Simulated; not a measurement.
Valence configurations of Ac I (all share [Rn]). Method: scalar-relativistic Kohn-Sham, r2SCAN, spin-polarised, spherical densities, finite nucleus; open shells are filled with parallel spins first (spin-orbit coupling, left out, can overturn this in heavy ions); meta-GGA in the generalised Kohn-Sham scheme; Fermi nuclear charge, rms radius 5.6697 fm; computed with a radial shooting solver on a logarithmic mesh with Libxc functionals. Energies are relative to 6d1 7s2; eigenvalues in eV for spin up.

[
 {"valence": "6d1 7s2", "E (eV)": "0.000", "moment (Bohr magnetons)": "1", "e(5f)": "-", "e(6d)": "-2.433", "e(7p)": "-", "e(7s)": "-4.213"},
 {"valence": "6d2 7s1", "E (eV)": "0.601", "moment (Bohr magnetons)": "3", "e(5f)": "-", "e(6d)": "-2.206", "e(7p)": "-", "e(7s)": "-4.258"},
 {"valence": "7s2 7p1", "E (eV)": "1.338", "moment (Bohr magnetons)": "1", "e(5f)": "-", "e(6d)": "-", "e(7p)": "-2.201", "e(7s)": "-5.245"},
 {"valence": "6d3", "E (eV)": "2.541", "moment (Bohr magnetons)": "3", "e(5f)": "-", "e(6d)": "-1.788", "e(7p)": "-", "e(7s)": "-"},
 {"valence": "5f1 7s2", "E (eV)": "2.804", "moment (Bohr magnetons)": "1", "e(5f)": "-0.187", "e(6d)": "-", "e(7p)": "-", "e(7s)": "-4.961"},
 {"valence": "6d1 7p2", "E (eV)": "4.932", "moment (Bohr magnetons)": "3", "e(5f)": "-", "e(6d)": "-4.142", "e(7p)": "-2.587", "e(7s)": "-"},
 {"valence": "5f1 6d2", "E (eV)": "5.425", "moment (Bohr magnetons)": "3", "e(5f)": "-0.274", "e(6d)": "-3.527", "e(7p)": "-", "e(7s)": "-"},
 {"valence": "5f1.5 6d1 7s0.5", "E (eV)": "6.229", "moment (Bohr magnetons)": "3", "e(5f)": "-0.272", "e(6d)": "-3.595", "e(7p)": "-", "e(7s)": "-5.310"},
 {"valence": "5f1 6d1 7p1", "E (eV)": "6.631", "moment (Bohr magnetons)": "3", "e(5f)": "-0.109", "e(6d)": "-3.294", "e(7p)": "-2.256", "e(7s)": "-"},
 {"valence": "5f2 6d1", "E (eV)": "8.703", "moment (Bohr magnetons)": "3", "e(5f)": "-0.325", "e(6d)": "-3.663", "e(7p)": "-", "e(7s)": "-"}
]

NIST lists [Rn] 6d1 7s2 as the ground configuration; this level of theory agrees among the configurations tried. The energies are those of spherical high-spin densities, not of single terms.

Timing: 10 timed runs behind this needed 0.21 to 3 s of wall time each (median 0.35 s), on one thread (processor not recorded).
